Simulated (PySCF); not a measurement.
def2 core potentials replace the inner electrons of Sn.

B3LYP has the VWN-RPA correlation part, as in Gaussian. Delta-SCF ions had no search for a lower state. Excitations are Tamm–Dancoff values on a coarser integration grid. The basis has no diffuse functions, so Rydberg states are missing or too high.

Z-matrix (Å, degrees):
```
Sn
O 1 1.9841
O 1 1.9870 2 104.72
Sn 3 1.9868 1 118.56 2 -55.05
O 4 1.9829 3 104.87 1 -54.72
O 1 1.9878 2 104.73 3 -109.49
Sn 6 1.9859 1 118.57 2 54.52
O 7 1.9835 6 104.70 1 -54.42
Sn 8 1.9889 7 118.48 6 54.86
O 9 1.9825 8 104.71 7 54.72
C 9 2.1293 10 116.79 4 -179.82
H 11 1.1004 9 106.20 10 61.31
H 11 1.1016 12 107.67 9 114.17
C 11 1.5258 12 112.60 13 123.90
H 14 1.1026 11 109.36 12 175.34
H 14 1.1044 15 105.84 11 117.89
C 14 1.5283 15 108.99 16 117.32
H 17 1.1033 14 108.22 15 -51.71
H 17 1.1047 18 105.77 14 -116.72
C 17 1.5211 18 109.32 19 -118.06
H 20 1.1004 17 111.32 18 55.44
H 20 1.1012 21 107.12 17 -122.76
H 20 1.1023 21 107.57 22 -115.23
C 7 2.1294 8 116.40 9 -179.28
H 24 1.1005 7 106.07 8 55.72
H 24 1.1016 25 107.64 7 114.08
C 24 1.5256 25 112.58 26 123.85
H 27 1.1027 24 109.36 25 176.11
H 27 1.1043 28 105.85 24 117.92
C 27 1.5283 28 108.93 29 117.34
H 30 1.1032 27 108.23 28 -51.58
H 30 1.1047 31 105.77 27 -116.74
C 30 1.5211 31 109.31 32 -118.06
H 33 1.1004 30 111.31 31 55.47
H 33 1.1012 34 107.11 30 -122.77
H 33 1.1022 34 107.57 35 -115.23
C 4 2.1295 5 116.65 7 179.91
H 37 1.1004 4 106.23 5 63.89
H 37 1.1016 38 107.65 4 114.09
C 37 1.5257 38 112.62 39 123.87
H 40 1.1027 37 109.37 38 175.00
H 40 1.1045 41 105.82 37 117.90
C 40 1.5283 41 109.02 42 117.28
H 43 1.1033 40 108.22 41 -51.64
H 43 1.1049 44 105.77 40 -116.73
C 43 1.5213 44 109.33 45 -118.06
H 46 1.1005 43 111.32 44 55.46
H 46 1.1012 47 107.11 43 -122.76
H 46 1.1024 47 107.57 48 -115.22
C 1 2.1296 2 116.48 9 -179.80
H 50 1.1004 1 106.19 2 53.59
H 50 1.1016 51 107.64 1 114.12
C 50 1.5257 51 112.60 52 123.85
H 53 1.1028 50 109.36 51 175.89
H 53 1.1043 54 105.83 50 117.89
C 53 1.5283 54 108.87 55 117.36
H 56 1.1032 53 108.22 54 -51.72
H 56 1.1047 57 105.76 53 -116.72
C 56 1.5210 57 109.31 58 -118.04
H 59 1.1004 56 111.30 57 55.50
H 59 1.1012 60 107.12 56 -122.75
H 59 1.1022 60 107.57 61 -115.24
```
Charge 0, spin multiplicity 1.

Problem. Estimate the LUMO, vertical ionisation energy (Delta-SCF), S1 excitation (TDA), brightest of the four lowest singlets (TDA) and HOMO that B3LYP-D3(BJ)/def2-SVP // PBE0-D3(BJ)/def2-SVP run with PySCF returns for this input.

Solution. 
| Property | Result |
|---|---|
| LUMO | -1.42 eV |
| vertical ionisation energy (Delta-SCF) | 8.51 eV |
| S1 excitation (TDA) | 4.81 eV |
| brightest of the four lowest singlets (TDA) | 5.12 eV |
| HOMO | -7.18 eV |
